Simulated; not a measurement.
All-electron atom: Se+ in [Ar] 3d9 4s2 4p3 4d1 (not the ground configuration). All-electron calculation, Dirac Kohn-Sham, PBE, spin-unpolarised, spherical densities, point nucleus; open shells fill j = l - 1/2 first. Program: a radial shooting solver on a logarithmic mesh with Libxc functionals.

Unscreened Slater integrals over Kohn-Sham orbitals (eV). Large and small components are both included. Empty in this configuration: 4d5/2.

integral,value
"F0(4d3/2,4d3/2)",6.9400
"F2(4d3/2,4d3/2)",3.3994
"F0(4d3/2,4p3/2)",8.6120
"F2(4d3/2,4p3/2)",3.5925
"G1(4d3/2,4p3/2)",4.0170
"G3(4d3/2,4p3/2)",2.3991
"F0(4d3/2,4p1/2)",8.6423
"G1(4d3/2,4p1/2)",3.9376
"F0(4d3/2,4s1/2)",8.8917
"G2(4d3/2,4s1/2)",2.3785
"F0(4d3/2,4d5/2)",6.9219
"F2(4d3/2,4d5/2)",3.3909
"G2(4d3/2,4d5/2)",3.3907
"G4(4d3/2,4d5/2)",2.1655
"F0(4p3/2,4p3/2)",12.618
"F2(4p3/2,4p3/2)",6.6205
"F0(4p3/2,4p1/2)",12.722
"G2(4p3/2,4p1/2)",6.6696
"F0(4p3/2,4s1/2)",13.607
"G1(4p3/2,4s1/2)",9.0248
"F0(4p3/2,4d5/2)",8.5760
"F2(4p3/2,4d5/2)",3.5634
"G1(4p3/2,4d5/2)",3.9694
"G3(4p3/2,4d5/2)",2.3710
"F0(4p1/2,4p1/2)",12.829
"F0(4p1/2,4s1/2)",13.742
"G1(4p1/2,4s1/2)",9.1978
"F0(4p1/2,4d5/2)",8.6058
"G3(4p1/2,4d5/2)",2.3239
"F0(4s1/2,4s1/2)",14.909
"F0(4s1/2,4d5/2)",8.8514
"G2(4s1/2,4d5/2)",2.3417
"F0(4d5/2,4d5/2)",6.9039
"F2(4d5/2,4d5/2)",3.3826
"F4(4d5/2,4d5/2)",2.1604

The run behind this took 0.14 s on one thread (processor not recorded).
